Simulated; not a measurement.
Someone proposes this structure and relaxes it. Ge2H2O, drawn as [O]=[GeH][GeH].

```xyz
5

Ge    -0.8278    -0.0731    -0.3320
Ge     1.5115    -0.6847     0.4462
O     -1.2617     1.5610     0.2234
H     -1.8216    -1.1539    -0.0339
H      2.3996     0.3507    -0.3038
```
Charge 0, spin multiplicity 1.

Task: Does this structure survive relaxation with PBE/def2-TZVP, restricted, and what comes out?

Result: After 16 energy evaluations the energy has fallen by 133.2 kJ/mol and it rearranges, SMILES [O]1[GeH]=[GeH]1 (the double bond is only formal: at 2.640 Å, Ge–Ge is longer than a usual single bond). Against the intended bonding: Newly counted as bonds: Ge2–O3 (3.58 → 1.92 Å). The end point (C1): minimum.

Final geometry:
Bonds (Å): Ge1–Ge2 2.640, Ge1–O3 1.794, Ge1–H4 1.596, Ge2–O3 1.924, Ge2–H5 1.631; angles (°): Ge2–Ge1–O3 46.8, Ge2–Ge1–H4 144.3, O3–Ge1–H4 97.6, Ge1–Ge2–O3 42.8, Ge1–Ge2–H5 87.9, O3–Ge2–H5 95.1, Ge1–O3–Ge2 90.4.

Another start of this set ends 72.7 kJ/mol lower at this level (the ring isomer with both H on one Ge; bonds 1 Ge–Ge, 2 Ge–H, 2 Ge–O; Cs). Bonds are judged by distance (1.2 times the sum of covalent radii, 1.32 for bridging hydrogen, 1.5 where pieces are held stiffly; atoms across a flat four-ring of two O, N, S or halogen bridges, and doubly bridged s-block atoms, are not joined).

The first relaxation and Hessian took around 60 core-seconds (rough).
